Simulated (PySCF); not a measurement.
# 3-(2-pyridyl)-1-propene: full NMR table

| Property | Result |
| --- | --- |
| Formula | C8H9N |
| SMILES | C=CCc1ccccn1 |
| InChI | InChI=1S/C8H9N/c1-2-5-8-6-3-4-7-9-8/h2-4,6-7H,1,5H2 |
| Point group of the computed structure | C1 |
| Degrees of unsaturation | 5 |
| Carbon signals | 8 |
| Proton signals | 8 |

Atom-mapped SMILES (the numbers label the heavy atoms): `[CH2:1]=[CH:2][CH2:3][c:4]1[cH:5][cH:6][cH:7][cH:8][n:9]1`. Hydrogens are named by the atom that carries them. Ha(C1) is cis to C3; Hb(C1) is trans to C3.

PySCF 2.14.0 with density-fitted response routines calculation with GFN2-xTB geometry and shielding tensors at PBE0/pcSseg-1 (GIAO); gas phase, non-relativistic, averaged over atoms made equivalent by symmetry, fast rotation or ring inversion, a single conformation.

δ = σ(ref) − σ, references computed at the same level: TMS for ¹H (σ = 31.72 ppm) and ¹³C (σ = 186.93 ppm); ¹⁵N (σ = 267.73 ppm) vs NH3.

| carbon | δC, type | δH (multiplicity) | HMBC from (2–3 bonds) | span of the C tensor (ppm) |
| --- | --- | --- | --- | --- |
| C1 | 120.0, CH2 | Ha(C1) 5.52 (m); Hb(C1) 5.22 (m) | H(C2), H(C3) | 196 |
| C2 | 148.7, CH | 6.25 (m) | Ha(C1), Hb(C1), H(C3) | 245 |
| C3 | 51.0, CH2 | 3.71 (d) | H(C5), H(C2), Ha(C1), Hb(C1) | 32 |
| C4 | 166.5, C | – | H(C8), H(C6), H(C5), H(C2), H(C3) | 227 |
| C5 | 129.2, CH | 7.45 (d) | H(C6), H(C7), H(C3) | 229 |
| C6 | 142.1, CH | 7.90 (m) | H(C8), H(C5), H(C7) | 251 |
| C7 | 125.8, CH | 7.23 (m) | H(C8), H(C6), H(C5) | 231 |
| C8 | 155.1, CH | 8.83 (d) | H(C6), H(C7) | 223 |

Other nuclei:
```csv
atoms,nucleus,environment,δ (ppm),σ (ppm)
N9,¹⁵N,pyridine-type ring nitrogen,355.6,-87.9
```

- Carbon types of the structure: 1 × C, 5 × CH, 2 × CH2, which accounts for all hydrogens.
- δC 166.5: substituted aromatic carbon next to a ring nitrogen.
- δC 155.1: aromatic CH next to a ring nitrogen; the adjacent pyridine-type nitrogen withdraws density from it.
- δC 148.7: alkene CH; an sp2 carbon of a C=C bond.
- δC 120.0: terminal =CH2 carbon; as expected for a trigonal carbon in a double bond.
- δH 8.83: hydrogen on an aromatic CH next to a ring nitrogen; ring current plus the neighbouring ring nitrogen.

Shifts are as computed. Against solution values, carbons near 30 ppm lie about +3 ppm off and those near 130 ppm about +5 ppm (rms about the fit 2.1 ppm; single classes can miss by 10 ppm). Of 1328 compounds with measured shifts, 309 miss one by over three times the rms of a fit or turn the order of signals round; such compounds aren't used in these exercises. Signals without a measured value on file couldn't be tested in this way; 1H shifts scatter by 0.2 ppm about their fit, and single ones miss by 0.5 ppm. Experimental scales use liquid or dissolved standards, which lie at an offset from isolated NH3 (liquid NH3: subtract about 20 ppm). Unscaled 15N shifts of sp2 nitrogen often come out too high even then, by a few to some tens of ppm. No couplings were computed; multiplicities are counted from neighbouring protons, with m where these are inequivalent, close in shift, in a saturated or five-membered ring or joined by F or P, and br s for small geminal =CH2 splittings.

Cost: the PBE0/pcSseg-1 NMR shielding run behind this (18 atoms in its input) took 33 s (wall time) on one thread of Arm Neoverse V2, with a peak memory of 1 GiB. The host was shared, so the time is rough.
